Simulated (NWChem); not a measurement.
Isomers of C₂H₃NO₂Si, each optimised at PBE0/def2-SVP with NWChem, gas phase unless a solvent is named. Flexible species stand in one conformer each, which need not be the lowest. 

A: O=C1N=C[SiH2]O1
B: O=C[Si@H]1N=CO1
C: O=C1C=N[SiH2]O1
D: O=C[SiH2]N=C=O

### Question
Rank them by SMD solvation free energy in water, PBE0/def2-SVP (kcal/mol), lowest first.

### Answer
A (-7.1), B (-5.7), C (-5.1), D (1.8)
